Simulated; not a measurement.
Xe V, configuration [Kr] 4d10 5s2 5p1 6s1 (not the ground configuration). Calculated with a radial shooting solver on a logarithmic mesh with Libxc functionals: scalar-relativistic Kohn-Sham, LDA (Slater exchange, Perdew-Wang correlation), spin-polarised, spherical densities, point nucleus; open shells are filled with parallel spins first (spin-orbit coupling, left out, can overturn this in heavy ions).

X-ray form factor f0, the Fourier transform of the density (f0(0) = 50):

sin(theta)/lambda (1/angstrom),f0 (electrons)
0.05,49.312
0.1,47.530
0.15,45.205
0.2,42.712
0.25,40.178
0.3,37.649
0.4,32.856
0.5,28.741
0.6,25.383
0.8,20.602
1,17.585
1.25,14.855
1.5,12.451
2,8.531

The calculation behind this took 0.31 s of wall time on one thread (processor not recorded).
